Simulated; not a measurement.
Reaction (formal loss of a carbene): `C[O][Al]([OH])[CH2]Cl` → `[CH2]` (triplet) + `C[O][Al]([OH])[Cl]`

Calculated with an electronic-structure code (gas phase, PBE0-D4/def2-TZVP geometries, no zero-point term in ΔE). CBS: MP2 limit from def2 TZ/QZ plus the TZ coupled-cluster correction, frozen cores. This one scheme is used for every species. Triplets are unrestricted, without spin–orbit coupling. One conformer a species, not always the lowest.

```csv
level,ΔE (eV)
HF/def2-QZVPP,0.87
MP2/CBS(def2),2.62
```

Question: What does CCSD(T)/CBS give? (Estimate.)

Answer: Computed: +2.54 eV. The listed levels differ from it by -1.67, 0.08 eV.

Largest T1 diagnostic among the species: 0.012.

The D4 term adds +0.11 eV with B3LYP and +0.06 eV with PBE0; it sums over pairs of atoms, weighted by their polarisabilities, and B3LYP, whose exchange is more repulsive, gets the larger term. From PBE to PBE0 (25 % exact exchange), in def2-TZVPP and without D4, ΔE moves by −0.17 eV.

B3LYP here is the variant with VWN-RPA as its local correlation; programs differ in this.

CCSD(T)/CBS has its own doubt, a few kJ/mol and more with outer-core shells, so smaller differences from it don't rank the levels.

Wall-clock times of runs on species here: PBE0-D4/def2-TZVP vibrational analysis (2 runs), 1.9 to 86 s each. They ran on 2 to 4 threads of AMD EPYC 7R13 or Intel Xeon at 2.6 GHz. Shared hosts; development build.
